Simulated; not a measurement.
Consider the formal exchange of groups at a Te–C bond: `[NH2][Zn][CH2][TeH]` + `C[SiH](O)F` → `C[Si](O)(F)[TeH]` + `[CH3][Zn][NH2]`.

Calculated with an electronic-structure code (gas phase, PBE0-D4/def2-TZVP geometries, no zero-point term in ΔE). CCSD(T)/CBS is the MP2 limit (def2-TZVPP, def2-QZVPP) plus CCSD(T) − MP2 in def2-TZVPP, frozen cores. DFT in def2-TZVPP. B3LYP here is the variant with VWN-RPA as its local correlation; programs differ in this. Elements past krypton have def2 core potentials. For Te outer-core shells are correlated without core-valence functions, which leaves a few kJ/mol of doubt a bond. Scalar relativity is left out up to krypton. One conformer a species, not always the lowest.

```json
{"species": "`[NH2][Zn][CH2][TeH]`", "B3LYP-D4 energy (Eh)": "-2143.47993"}
{"species": "`C[SiH](O)F`", "B3LYP-D4 energy (Eh)": "-505.94960"}
{"species": "`C[Si](O)(F)[TeH]`", "B3LYP-D4 energy (Eh)": "-774.09337"}
{"species": "`[CH3][Zn][NH2]`", "B3LYP-D4 energy (Eh)": "-1875.37374"}
```

(1) Work out ΔE.

Largest T1 diagnostic among the species: 0.014.

Results:

(1) ΔE = (-774.09337) + (-1875.37374) − (-2143.47993) − (-505.94960) = -0.03758 Eh = -98.7 kJ/mol. CCSD(T)/CBS gives -92.7 kJ/mol.

The D4 term adds −3.6 kJ/mol with B3LYP and −2.1 kJ/mol with PBE0; it sums over pairs of atoms, weighted by their polarisabilities, and B3LYP, whose exchange is more repulsive, gets the larger term.

Wall-clock times of runs on species here (8 to 10 atoms): PBE0-D4/def2-TZVPP single point (4 runs), 1.3 to 3 s each; MP2/def2-QZVPP single point (2 runs), 15 to 17 s each; PBE0-D4/def2-TZVP relaxation (4 runs), 10 to 61 s each; CCSD(T)/def2-TZVPP single point (2 runs), 54 s to 3.1 min each. They ran on 2 to 4 threads of AMD EPYC 9R14 or Arm Neoverse V2 (where recorded). Some hosts were shared, so the times are rough. The program was a development build.
